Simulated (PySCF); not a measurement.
C3H4F2Si, SMILES C([SiH3])(F)(C#C)F. Atoms are numbered in the order given.

```xyz
10

C      0.9410    -2.3958     0.0000
C      0.2848    -1.3648     0.0000
C     -0.3913    -0.0680     0.0000
F     -1.2068     0.0425    -1.1131
F     -1.2068     0.0425     1.1131
Si     0.8438     1.4374     0.0000
H      1.5035    -3.3199     0.0000
H      1.6919     1.3580    -1.2345
H      0.0149     2.6871     0.0000
H      1.6919     1.3580     1.2345
```

Geometry optimised at PBE-D3(BJ)/def2-SVP. This is a generated structure with no PubChem entry under its InChIKey; it may be hypothetical.

Computed with ωB97X/def2-TZVP (PySCF).

ESP charges are fitted to the potential on shells at 1.4 to 2.0 van der Waals radii. Atomic charges (e):

| atom | ESP fit | meta-Löwdin | Löwdin | Mulliken | IAO |
|---|---|---|---|---|---|
| C1 | -0.43 | [?] | -0.05 | -0.01 | -0.18 |
| C2 | 0.07 | -0.07 | -0.10 | -0.25 | -0.06 |
| C3 | 0.25 | 0.35 | -0.56 | 0.23 | 0.32 |
| F4 | -0.17 | [?] | 0.15 | -0.19 | -0.30 |
| F5 | -0.17 | [?] | 0.15 | -0.19 | -0.30 |
| Si6 | 0.12 | 0.52 | 0.36 | 0.21 | 0.66 |
| H7 | 0.34 | 0.18 | 0.14 | 0.23 | 0.21 |
| H8 | -0.01 | [?] | -0.03 | -0.01 | -0.12 |
| H9 | 0.00 | [?] | -0.03 | -0.01 | -0.11 |
| H10 | -0.01 | [?] | -0.03 | -0.01 | -0.12 |

Problem. Complete the blanks. (An estimate is asked for; the answer gives what the named calculation found.)

Solution. 
- C1, meta-Löwdin: -0.15
- F4, meta-Löwdin: -0.30
- F5, meta-Löwdin: -0.30
- H8, meta-Löwdin: -0.08
- H9, meta-Löwdin: -0.08
- H10, meta-Löwdin: -0.08

Problem. Give the Mayer and Wiberg (Löwdin basis) orders of the bonds. (An estimate is asked for; the answer gives what the named calculation found.)

Solution. 
| bond | Mayer | Wiberg |
|---|---|---|
| C1–C2 | 2.83 | 2.93 |
| C2–C3 | 1.03 | 1.24 |
| C3–F4 | 1.08 | 1.64 |
| C3–F5 | 1.08 | 1.64 |
| C3–Si6 | 0.94 | 0.98 |
| C1–H7 | 0.91 | 0.91 |
| Si6–H8 | 0.96 | 0.95 |
| Si6–H9 | 0.96 | 0.95 |
| Si6–H10 | 0.96 | 0.95 |
